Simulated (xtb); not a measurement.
xtb input:

```bash
xtb mol.xyz --gfnff --opt tight --chrg 0 --uhf 0
```
mol.xyz:
```
17

C     -1.65624099     0.25635094     0.23829498
C     -1.20877389    -1.16841081    -0.19828363
C      0.29731063    -1.05636277    -0.49575805
C      0.76405910     0.13537182     0.34133307
C     -0.38829277     1.12663905     0.17316214
N      2.03897338     0.67755058    -0.12134043
H     -2.05448280     0.23281522     1.25398859
H     -2.44727127     0.65223509    -0.39866142
H     -1.38960236    -1.88420346     0.60528710
H     -1.76323291    -1.52578354    -1.06605464
H      0.47139800    -0.81412684    -1.54746048
H      0.84420066    -1.97485368    -0.27328702
H      0.79618967    -0.17835412     1.39810062
H     -0.37975170     1.92228310     0.92088214
H     -0.28515642     1.59478723    -0.80931578
H      2.30913092     1.48089444     0.43513974
H      2.77739211    -0.01007691    -0.02172696
```

Predict the final energy.

-2.54287 Eh (GFN-FF).
